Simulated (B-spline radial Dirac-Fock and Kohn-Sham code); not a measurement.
# Photoemission from Th at 10400 eV, detector at θ = 45°, φ = 0°

System: the Th atom, [Rn] 6d2 7s2. Method: Dirac-Hartree-Slater photoionisation with a Latter tail; cross sections with all multipoles, angular parameters from the dipole term and its interference with E2. Computed with a radial atomic solver. Thresholds are tabulated edges, those marked * orbital energies of the model. For linearly polarised light dσ/dΩ = σ/(4π) [1 + β P₂(cos θ) + (δ + γ cos²θ) sin θ cos φ], with θ from the polarisation vector and φ the angle between the beam and the projection of the electron momentum on the plane normal to the polarisation. The dipole factor is 1 + βP₂ and the non-dipole term is the rest of the bracket. Open shells are filled statistically over j.

Input file task.json (cfg lists n, l and occupation; rrms is the nuclear radius in fm):

```json
{"items": [{
  "Z": 90,
  "q": 0,
  "cfg": [[1, 0, 2], [2, 0, 2], [2, 1, 6], [3, 0, 2], [3, 1, 6], [3, 2, 10], [4, 0, 2], [4, 1, 6], [4, 2, 10], [4, 3, 14], [5, 0, 2], [5, 1, 6], [5, 2, 10], [6, 0, 2], [6, 1, 6], [6, 2, 2], [7, 0, 2]],
  "A": 232,
  "rrms": 5.7848,
  "do": "xps",
  "hv": [60.6, 67.7, 67.8, 80, 100, 114.0, 129.0, 158.0, 167.0, 214.0, 300, 414.0, 600, 628.0, 746.0, 851.0, 1200.0, 1210.0, 2000, 2170.0, 2690.0, 2984.4, 3010.0, 3810.0, 6000, 8047.8, 9880.0, 10400.0, 11800.0, 13300.0],
  "edges": {"K": 109651.0, "L1": 20472.0, "L2": 19693.0, "L3": 16300.0, "M1": 5182.0, "M2": 4830.0, "M3": 4046.0, "M4": 3491.0, "M5": 3332.0, "N1": 1330.0, "N2": 1168.0, "N3": 966.4, "N4": 712.1, "N5": 675.2, "N6": 342.4, "N7": 333.1, "O1": 290.0, "O2": 229.0, "O3": 182.0, "O4": 92.5, "O5": 85.4}
}]}
```

Launch: `python xray2_run.py task.json out`

```csv
subshell,threshold (eV),σ (kb),β,γ,δ,dipole factor,non-dipole term,dσ/dΩ (kb/sr)
3s,5182.0,4.78,1.85,0.19,-0.006,1.462,+0.062,0.580
3p1/2,4830.0,6.84,1.59,0.06,-0.002,1.397,+0.018,0.770
3p3/2,4046.0,12.4,1.69,0.11,0.031,1.423,+0.061,1.47
3d3/2,3491.0,8.49,1.32,1.03,0.151,1.330,+0.471,1.22
3d5/2,3332.0,10.8,1.21,1.12,0.160,1.302,+0.509,1.56
4s,1330.0,1.44,1.86,-0.12,-0.006,1.466,-0.046,0.162
4p1/2,1168.0,1.80,1.65,0.25,-0.006,1.412,+0.086,0.215
4p3/2,966.4,3.10,1.76,0.36,0.027,1.441,+0.145,0.392
4d3/2,712.1,1.85,1.36,1.26,0.127,1.339,+0.536,0.275
4d5/2,675.2,2.34,1.19,1.29,0.146,1.297,+0.560,0.346
4f5/2,342.4,0.289,0.80,1.64,0.394,1.201,+0.858,0.0473
4f7/2,333.1,0.346,0.77,1.62,0.410,1.192,+0.864,0.0566
5s,290.0,0.371,1.87,-0.15,-0.006,1.466,-0.058,0.0416
5p1/2,229.0,0.425,1.66,0.31,-0.006,1.414,+0.105,0.0514
5p3/2,182.0,0.713,1.78,0.42,0.026,1.444,+0.166,0.0913
5d3/2,92.50,0.344,1.36,1.30,0.122,1.339,+0.547,0.0516
5d5/2,85.40,0.432,1.18,1.32,0.144,1.295,+0.569,0.0641
6s,50.02*,0.0784,1.87,-0.16,-0.006,1.466,-0.060,0.00877
6p1/2,32.99*,0.0775,1.66,0.32,-0.007,1.415,+0.109,0.00940
6p3/2,24.46*,0.122,1.78,0.43,0.026,1.444,+0.170,0.0157
6d3/2,5.19*,0.00614,1.36,1.31,0.122,1.339,+0.549,0.000923
6d5/2,4.57*,0.00723,1.18,1.32,0.144,1.295,+0.570,0.00107
7s,5.73*,0.00919,1.87,-0.16,-0.006,1.466,-0.060,0.00103
```
